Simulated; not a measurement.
Bk XXXVII, 61 electrons, occupied as [Kr] 4d10 4f14 5s1. All-electron calculation, Dirac Kohn-Sham, exchange-only PBE, spin-unpolarised, spherical densities, finite nucleus; Fermi nuclear charge, rms radius 5.82 fm (estimated from 0.836 A^(1/3) + 0.57 fm). Program: a radial shooting solver on a logarithmic mesh with Libxc functionals.

Radial electron density D(r) = 4 pi r^2 rho(r):

```
   r/bohr * D(r) (the largest magnitude, 189, reaches the edge; | marks zero)
 0.001463 |             *
 0.001663 |               *
 0.001905 |                  *
 0.002165 |                    *
 0.002461 |                       *
  0.00282 |                          *
 0.003205 |                             *
 0.003642 |                                 *
  0.00414 |                                    *
 0.004743 |                                      *
  0.00539 |                                         *
 0.006127 |                                           *
 0.006963 |                                            *
 0.007978 |                                            *
 0.009067 |                                            *
  0.01031 |                                           *
  0.01171 |                                         *
  0.01342 |                                        *
  0.01525 |                                      *
  0.01733 |                                      *
  0.01986 |                                       *
  0.02257 |                                          *
  0.02565 |                                             *
  0.02916 |                                                 *
   0.0334 |                                                    *
  0.03796 |                                                      *
  0.04315 |                                                     *
  0.04904 |                                                   *
  0.05618 |                                               *
  0.06386 |                                            *
  0.07258 |                                            *
  0.08315 |                                              *
   0.0945 |                                                  *
   0.1074 |                                                     *
   0.1221 |                                                   *
   0.1399 |                                              *
    0.159 |                                       *
   0.1807 |                                  *
   0.2053 |                                 *
   0.2352 |                                   *
   0.2674 |                                     *
   0.3039 |                                   *
   0.3454 |                              *
   0.3957 |                     *
   0.4497 |             *
   0.5111 |      *
   0.5856 |  *
   0.6656 |*
   0.7564 |*
   0.8597 *
    0.985 *
    1.119 *
    1.272 *
    1.446 *
```

D(r) has 4 maxima, at r = 0.00791, 0.0389, 0.111, 0.272 bohr, and minima at 0.0168, 0.0692, 0.199 bohr, inside which lie 2.10, 10.86, 30.72 electrons.

The calculation behind this needed 0.13 s of wall time on one thread (processor not recorded).
